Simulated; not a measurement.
A made-up structure of C₂H₅BSi, singlet:

```tsv
atom	x (Å)	y (Å)	z (Å)
B1	0.0559	0.1409	-1.5440
C2	0.1040	1.4075	-0.8517
Si3	-0.0259	-0.4258	0.0913
C4	-0.1205	-1.3613	1.4937
H5	0.1650	2.4583	-0.9770
H6	0.0507	1.1871	0.4718
H7	0.0704	-0.2038	-2.6410
H8	-0.1790	-2.4397	1.4236
H9	-0.1269	-0.9120	2.4769
```

It is relaxed with PBE-D4/def2-SVP and then PBE0-D4/def2-TZVP. Atoms count as bonded within 1.22 times the sum of their covalent radii (H–H: 0.88 Å). The end point is not checked to be a true minimum.

Problem. Does its bonding change? (Judge from chemistry; the calculation decides.)

Solution. Computed: Yes. Formed: C2–H6; broken: Si3–H6.

Where it ends: The first stage lowers the energy by 1.25 eV in 21 steps. It ends as C₂H₅BSi ([CH2][Si]1[BH][CH2]1):
```
9
angstrom
B -0.1151 0.2093 -1.6853
C -0.0535 1.2530 -0.6421
Si -0.1054 -0.7331 -0.0589
C 0.0026 -1.3462 1.5169
H 0.5428 2.1595 -0.7469
H -0.7074 1.3213 0.2368
H 0.3746 0.1102 -2.7592
H -0.4101 -2.3205 1.7509
H 0.4652 -0.8022 2.3312
```

Labels in which every atom is bracketed show which atoms are joined, not bond orders.

For scale, one of the runs: PBE0-D4/def2-TZVP relaxation, 160 basis functions, launched by `dft run in.yaml --threads 2 --pin off --events-out ev --progress --plain --max-ram 4352MiB`. Hardware: 2 CPU threads of an Arm Neoverse V2, shared host. Wall time about 45 s.
